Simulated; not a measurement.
All-electron atom: Mc in [Rn] 5f14 6d10 7s2 7p3 (a chosen configuration; the ground configuration is not known).

Calculated with a radial shooting solver on a logarithmic mesh with Libxc functionals: non-relativistic Kohn-Sham, exchange-only PBE, spin-polarised, spherical densities, point nucleus; open shells are filled with parallel spins first (spin-orbit coupling, left out, can overturn this in heavy ions); relativity is left out, which matters for an element this heavy.

Energy parts (Ry):
total: -87163.8167
kinetic: 87163.8167
electron-nucleus: -206437.4284
Hartree: 33346.1025
exchange: -1236.3074

Orbitals (lengths in bohr, moments of r in powers of bohr; r(90%) holds 90 % of the orbital's charge):
orbital  occ.  eigenvalue (Ry)  r(90%)
1s up       1        -11735.49  0.0233
1s down     1        -11735.49  0.0233
2s up       1        -2130.861  0.0833
2s down     1        -2130.861  0.0833
2p up       3        -2076.525  0.0738
2p down     3        -2076.524  0.0738
3s up       1        -580.0187   0.194
3s down     1        -580.0181   0.194
3p up       3        -552.1064   0.187
3p down     3        -552.1056   0.187
3d up       5        -499.9036   0.166
3d down     5        -499.9028   0.166
4s up       1        -166.7559   0.388
4s down     1        -166.7548   0.388
4p up       3        -152.8818   0.388
4p down     3        -152.8806   0.388
4d up       5        -126.7665   0.383
4d down     5        -126.7653   0.383
4f up       7        -89.89977   0.362
4f down     7        -89.89874   0.362
5s up       1        -42.42234   0.744
5s down     1        -42.42022   0.744
5p up       3        -36.24636   0.765
5p down     3        -36.24411   0.765
5d up       5        -24.96249   0.814
5d down     5        -24.95990   0.814
5f up       7        -10.32415   0.937
5f down     7        -10.32074   0.937
6s up       1         -7.62370    1.52
6s down     1         -7.61721    1.52
6p up       3         -5.47025    1.65
6p down     3         -5.46274    1.65
6d up       5         -1.99323    2.09
6d down     5         -1.97257    2.07
7s up       1         -0.73526    3.99
7s down     1         -0.59660    3.99
7p up       3         -0.33139    5.10
7p down     0         -0.18640    5.50

The highest occupied level is 7p up at -4.509 eV. The spin density at the nucleus is -2.586 e/bohr^3 (1s -0.076, 2s 0.012, 3s 0.022, 4s 0.003, 5s 0.000, 6s 0.004, 7s -2.552). Virial ratio -V/T = 2.00000. The density falls to 0.001 e/bohr^3 at r = 5.15 bohr. Summed over all electrons, <r^2> = 107.2 bohr^2, which gives a Langevin (diamagnetic) susceptibility term of -84.9 x 10^-6 cm^3/mol.

Timing: the run behind this took 0.37 s on one thread (processor not recorded).
